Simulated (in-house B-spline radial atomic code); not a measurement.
## Binding energies in Po¹⁹⁺

NIST's tabulated ground configuration is [Kr] 4d10 4f14 5s2 5p3; each binding energy is the energy of the ion with one electron taken from that subshell, relaxed, less that of the parent. Level of theory: Dirac-Hartree-Fock, average of configuration, Fermi nucleus of rms radius 5.5628 fm; calculated with a radial B-spline atomic code at the basis-set limit. Energies include first-order Breit, QED and recoil terms.

```tsv
subshell	X-ray name	binding energy (eV)	-ε (eV)	relaxation (eV)
1s	K	93555.7	94178.5	86.1
2s	L1	17390.2	17508.7	47.8
3s	M1	4606.9	4645.0	23.2
3d3/2	M4	3242.1	3272.9	25.3
3d5/2	M5	3127.3	3155.5	24.5
4s	N1	1429.1	1439.0	6.3
4d3/2	N4	930.7	937.0	5.4
4d5/2	N5	904.5	910.1	5.1
4f5/2	N6	614.3	619.7	5.4
4f7/2	N7	608.4	613.4	5.2
5s	O1	569.8	571.4	0.6
5p	O2,3	494.7	495.8	0.5
```

Relaxation = -ε minus the binding energy without Breit, QED and recoil terms.

Task: What does it cost to remove both a 5s and a 5p electron?

Result: 1091 eV, which is 26.42 eV more than the two single binding energies together.

Task: What does it cost to remove both a 3s and a 3d3/2 electron?

Result: 7946.9 eV, which is 97.91 eV more than the two single binding energies together.

Task: What does it cost to remove two 4s electrons?

Result: 2912 eV, which is 53.9 eV more than the two single binding energies together.

Timing: 24 timed runs behind this took 1.2 to 2.1 s of wall time each (median 1.6 s), on one thread (processor not recorded).
